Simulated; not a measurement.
Geometry (Å), basis def2-TZVPD:
```xyz
3

Li    -1.02563    -0.63877    -0.86919
O      0.28597     0.13039     0.24605
H      0.78910     0.87315     0.63914
```

Output of a run of the program:

```
WARN dft: RAYON_NUM_THREADS=1 ignored (pool sized by the plan → 1); use --threads N
Functional definition: wB97X-V
integrals: 0.02 GiB planned
400 factors; their error is unknown
integrals: 0.05 GiB planned
173 factors; integrals over basis functions are off by at most 3.7e-5 eV
mean field: 0.24 GiB planned
mean field evaluation 1: about -2252.2033 eV, gradient 5.1e1 eV
mean field evaluation 2: about -2254.2076 eV, gradient 4.3e1 eV
mean field evaluation 4: about -2260.0442 eV, gradient 1.9e-1 eV
mean field evaluation 8: about -2260.0463 eV, gradient 1.9e-2 eV
mean field evaluation 16: about -2260.0463 eV, gradient 5.6e-5 eV
mean field -2260.04633908 eV, -83.0551710466 hartree, gradient 8.8e-6 eV, S^2 0.752449; 1 other end points of the search recorded, 0 dependent functions left out
the calculation of the forces begins
reference -2260.04633781 eV, -83.0551710001 hartree; 6, 5 occupied and 60, 61 virtual orbitals, 400 factors
Total energy: -2260.04633781 eV, -83.0551710001 hartree
Atom 0 at    -1.025625    -0.638768    -0.869190 Å, force    -0.059836    -0.019679    -0.052074 eV/Å
Atom 1 at     0.285972     0.130394     0.246054 Å, force     0.103301     0.043672     0.089148 eV/Å
Atom 2 at     0.789100     0.873152     0.639136 Å, force    -0.043465    -0.023993    -0.037074 eV/Å
Dipole moment:    -0.685231    -0.261688    -0.593520 e Å
```

Task: Write an input that produces this run.

Result: One answer among several that fit: 
Input:
```yaml
crystal:
  periodic: [false, false, false]
  atoms:
    - {symbol: Li, position_ang: [-1.02562525, -0.63876841, -0.86919036]}
    - {symbol: O, position_ang: [0.28597198, 0.13039418, 0.24605443]}
    - {symbol: H, position_ang: [0.78909988, 0.87315175, 0.63913559]}
basis:
  gaussian:
    orbitals: def2-TZVPD
hamiltonian:
  xc: {name: wB97X-V}
total_charge: 1
magnetization: {spin_polarized: true, initial_magnetization: 1}
output: {forces: true}
```
